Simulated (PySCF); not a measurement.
Match the calculated data to a structure.

All candidates are C5H11NO2Si.

| technique | computed result |
| --- | --- |
| NMR, other nuclei | isotropic shieldings of nuclei other than C and H, by class: -79 (1 N), -103 (1 O), 101 (1 O), 419 (1 Si) ppm [GIAO PBE0/pcSseg-1] |
| 1H NMR | chemical shifts (computed TMS as zero) by class: 8.32 (1 H), 5.85 (1 H), 5.10 (3 H), 2.12 (3 H), 1.56 (3 H) ppm [GIAO PBE0/pcSseg-1] |
| Dipole | 2.04 D [PBE0/pcSseg-1] |
| Rotational structure | rotational constants A, B, C: 2.675, 0.703, 0.624 GHz [GFN2-xTB] |
| 13C NMR | chemical shifts (computed TMS as zero) by class: 189.0 (1 C), 166.3 (1 C), 77.7 (1 C), 25.1 (1 C), 20.7 (1 C) ppm [GIAO PBE0/pcSseg-1] |

The electronic properties come from PySCF, for the isolated species, density fitting. Levels stand in brackets. One conformer (not necessarily the lowest) at the GFN2-xTB geometry, without solvent, vibrations or thermal averaging. NMR classes are plain means over equivalent atoms (diastereotopic ones count apart unless rotation or inversion swaps them), as if these changed places fast.

Problem. Which candidate is it?
A. `NCC[Si@@H]1CCC(=O)O1`
B. `C/C(=N\[SiH3])[C@H](C)OC=O`
C. `[H]/N=C\C(=C\C)O[SiH2]OC`
D. `C=C(/C=N\C)O[SiH2]OC`
E. `CO/C(=C\[SiH3])CC(N)=O`

Solution. B. It is `C/C(=N\[SiH3])[C@H](C)OC=O`. Numbering: `[CH3:1]/[C:2](=[N:3]\[SiH3:4])[C@H:5]([CH3:6])[O:7][CH:8]=[O:9]`. Its formula, C5H11NO2Si, gives 2 degrees of unsaturation: 0 rings and 2 π bonds in the structure found. 5 carbons fall into 5 classes; from least to most shielded: C=N carbon [C2] (189.0 ppm), ester carbonyl carbon [C8] (166.3 ppm), sp3 carbon bound to oxygen [C5] (77.7 ppm), methyl carbon [C1] (25.1 ppm), methyl carbon [C6] (20.7 ppm). Hydrogen classes from least to most shielded: 1 H on an ester carbonyl carbon, C8 (8.32 ppm), 1 H on an sp3 carbon bound to oxygen, C5 (5.85 ppm), 3 H on an SiH3 silicon, Si4 (5.10 ppm), 3 H on a methyl carbon, C1 (2.12 ppm), 3 H on a methyl carbon, C6 (1.56 ppm, a mean of values up to 1.2 ppm apart in this geometry). The other shieldings belong to: -79 ppm, C=N nitrogen [N3]; -103 ppm, ester carbonyl oxygen [O9]; 101 ppm, ester single-bonded oxygen [O7]; 419 ppm, SiH3 silicon [Si4]. The optimised geometry has point group C1 and is an asymmetric top.

The others, at the same levels:
- `C=C(/C=N\C)O[SiH2]OC` fails: its computed 13C shifts are 162.2 (1 C), 153.2 (1 C), 107.1 (1 C), 50.3 (1 C), 45.0 (1 C) ppm, 1H shifts are 8.32 (1 H), 5.27 (1 H), 4.81 (2 H), 4.43 (1 H), 3.87 (3 H), 3.80 (3 H) ppm and rotational constant A is 2.416 GHz (against 2.675 GHz).
- `NCC[Si@@H]1CCC(=O)O1` fails: its computed 13C shifts are 177.6 (1 C), 42.8 (1 C), 31.1 (1 C), 22.6 (1 C), 11.9 (1 C) ppm, 1H shifts are 5.21 (1 H), 3.38 (1 H), 3.09 (1 H), 2.69 (1 H), 2.38 (1 H), 1.53 (1 H), 1.51 (1 H), 1.31 (1 H), 1.06 (1 H), 0.28 (2 H) ppm and rotational constant A is 3.493 GHz (against 2.675 GHz).
- `[H]/N=C\C(=C\C)O[SiH2]OC` fails: its computed 13C shifts are 166.8 (1 C), 155.6 (1 C), 126.4 (1 C), 49.9 (1 C), 14.5 (1 C) ppm, 1H shifts are 11.66 (1 H), 7.80 (1 H), 5.44 (1 H), 4.83 (2 H), 3.98 (3 H), 1.95 (3 H) ppm and rotational constant A is 2.231 GHz (against 2.675 GHz).
- `CO/C(=C\[SiH3])CC(N)=O` fails: its computed 13C shifts are 177.7 (1 C), 170.4 (1 C), 95.0 (1 C), 56.7 (1 C), 46.0 (1 C) ppm, 1H shifts are 6.11 (1 H), 4.62 (1 H), 4.45 (1 H), 4.06 (3 H), 4.03 (3 H), 3.18 (2 H) ppm and rotational constant A is 2.305 GHz (against 2.675 GHz).

Each candidate is one conformer, not necessarily the lowest. The conformers computed, where there is a choice (atom-mapped SMILES and torsion angles):
- `[CH3:1]/[C:2](=[N:3]\[SiH3:4])[C@H:5]([CH3:6])[O:7][CH:8]=[O:9]`: C1–C2–C5–C6 137°, C2–C5–O7–C8 -100°, C5–O7–C8–O9 1°
- `[CH2:1]=[C:2](/[CH:3]=[N:4]\[CH3:5])[O:6][SiH2:7][O:8][CH3:9]`: C1–C2–C3–N4 41°, C1–C2–O6–Si7 -163°, C2–O6–Si7–O8 -62°, O6–Si7–O8–C9 -176°
- `[H]/[N:5]=[CH:4]\[C:3](=[CH:2]\[CH3:1])[O:6][SiH2:7][O:8][CH3:9]`: C2–C3–C4–N5 176°, C2–C3–O6–Si7 -105°, C3–O6–Si7–O8 -90°, O6–Si7–O8–C9 -172°
- `[CH3:1][O:2]/[C:3](=[CH:4]\[SiH3:5])[CH2:6][C:7]([NH2:8])=[O:9]`: C1–O2–C3–C4 175°, O2–C3–C6–C7 -74°, C3–C6–C7–N8 -53°, H–N8–C7–C6 8°, H–N8–C7–C6 177°

The conformers of `NCC[Si@@H]1CCC(=O)O1` aren't listed.

Time and hardware: 5 timed runs behind this (PBE0/pcSseg-1 NMR shielding; inputs of 20 atoms) took 36 s to 1.7 min of wall time each (median 46 s), on one thread of various Arm Neoverse and Intel Xeon processors. The hosts were shared with other jobs.
